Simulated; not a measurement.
Q: Species: U+. Configuration: [Rn] 5f3 7s2. Method: Dirac Kohn-Sham, PBE, spin-unpolarised, spherical densities, point nucleus; open shells are shared between the two j in proportion to 2j + 1; speed of light set to 411.108 atomic units (3 times the physical value, a model run); computed with a radial shooting solver on a logarithmic mesh with Libxc functionals. Some entries of the table are withheld. Estimate them.

orbital     occ.  eigenvalue (hartree)  <r^2> (bohr^2)
1s1/2          2             -3740.734       0.0003504
2s1/2          2             -653.4228        0.005358
2p1/2          2             -631.9894        0.003913
2p3/2          4             -620.3905        0.004041
3s1/2          2             -164.8320         0.03250
3p1/2          2             -154.4210         0.02961
3p3/2          4             -151.7961         0.03025
3d3/2          4             -132.6243         0.02287
3d5/2          6             -131.9144         0.02305
4s1/2          2             -41.75655          0.1467
4p1/2          2             -36.96476          0.1472
4p3/2          4             -36.28866          0.1500
4d3/2          4                   (1)          0.1491
4d5/2          6                   (2)          0.1501
4f5/2          6             -15.19148          0.1422
4f7/2          8             -15.14393          0.1426
5s1/2          2              -9.33382          0.6237
5p1/2          2              -7.48497          0.6815
5p3/2          4              -7.32516          0.6948
5d3/2          4                   (3)          0.8740
5d5/2          6                   (4)          0.8799
6s1/2          2              -1.63946           3.068
6p1/2          2                   (5)             (6)
6p3/2          4                   (7)             (8)
5f5/2    1.28571              -0.62398           2.053
5f7/2    1.71429              -0.61963           2.064
7s1/2          2              -0.32671           18.73

A: 
(1) 4d3/2 eigenvalue (hartree): -27.48208
(2) 4d5/2 eigenvalue (hartree): -27.31565
(3) 5d3/2 eigenvalue (hartree): -4.15198
(4) 5d5/2 eigenvalue (hartree): -4.11962
(5) 6p1/2 eigenvalue (hartree): -1.11963
(6) 6p1/2 <r^2> (bohr^2): 3.863
(7) 6p3/2 eigenvalue (hartree): -1.09354
(8) 6p3/2 <r^2> (bohr^2): 3.953

Timing: the run behind this took 0.28 s of wall time on one thread (processor not recorded).
